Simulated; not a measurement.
Pa3+, 88 electrons, occupied as [Rn] 7p2 (not the ground configuration). Calculated with a radial shooting solver on a logarithmic mesh with Libxc functionals: scalar-relativistic Kohn-Sham, PBEsol, spin-polarised, spherical densities, point nucleus; open shells are filled with parallel spins first (spin-orbit coupling, left out, can overturn this in heavy ions).

Radial electron density D(r) = 4 pi r^2 rho(r):

```
   r/bohr * D(r) (the largest magnitude, 176, reaches the edge; | marks zero)
 0.003141 |                       *
 0.004291 |                              *
 0.005862 |                                     *
 0.008073 |                                        *
  0.01103 |                                       *
  0.01519 |                                    *
  0.02075 |                                    *
  0.02835 |                                            *
  0.03904 |                                                      *
  0.05333 |                                                   *
  0.07345 |                                           *
   0.1003 |                                                 *
   0.1371 |                                                  *
   0.1888 |                                 *
   0.2579 |                                   *
   0.3552 |                                 *
   0.4852 |                *
   0.6629 |           *
   0.9128 |       *
    1.247 |   *
    1.717 | *
    2.346 |*
    3.205 *
    4.414 *
     6.03 *
    8.304 *
```

D(r) has 4 maxima, at r = 0.00875, 0.0430, 0.120, 0.298 bohr, and minima at 0.0175, 0.0758, 0.213 bohr, inside which lie 1.84, 10.84, 30.14 electrons.

Run time: the calculation behind this took 0.5 s of wall time on one thread (processor not recorded).
